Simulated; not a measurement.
Fm83+, 17 electrons, occupied as [Ne] 3s2 3p5 (the NIST ground configuration).

Calculated with a radial shooting solver on a logarithmic mesh with Libxc functionals: Dirac Kohn-Sham, BLYP, spin-unpolarised, spherical densities, finite nucleus; open shells fill j = l - 1/2 first; Fermi nuclear charge, rms radius 5.89 fm (estimated from 0.836 A^(1/3) + 0.57 fm).

Energy parts (eV):
part                       energy
total                  -698732.02
kinetic                 958516.01
electron-nucleus      -1707309.38
Hartree                  57415.82
exchange-correlation     -7354.47

Orbitals (lengths in bohr, moments of r in powers of bohr):
orbital  occ.  eigenvalue (eV)      <r^2>
1s1/2       2        -150085.5  0.0002051
2s1/2       2        -35119.21   0.002928
2p1/2       2        -34343.59   0.001968
2p3/2       4        -28400.04   0.003076
3s1/2       2        -13864.11    0.01728
3p1/2       2        -13569.68    0.01514
3p3/2       3        -11964.70    0.01978
3d3/2       0        -11597.17    0.01418
3d5/2       0        -11266.24    0.01535
4s1/2       0        -7280.639    0.06212

The highest occupied level is 3p3/2 at -11964.7 eV. Summed over all electrons, <r^2> = 0.1467 bohr^2, which gives a Langevin (diamagnetic) susceptibility term of -0.116 x 10^-6 cm^3/mol. The density falls to 0.001 e/bohr^3 at r = 0.42 bohr. The electron density at the nucleus is 1.209e+07 e/bohr^3. For comparison, the ionisation energy in NIST's Atomic Spectra Database is 12020 eV (theoretical). In exact Kohn-Sham theory the highest level is minus the ionisation energy, but local and semilocal functionals leave it too shallow, through self-interaction and a potential that decays too fast; potentials with the right tail come closer.

Beside tabulated values, note that spin-unpolarised runs miss the spin-polarisation part of the exchange energy of open shells.

Timing: the run behind this needed 0.05 s (wall time) on one thread (processor not recorded).
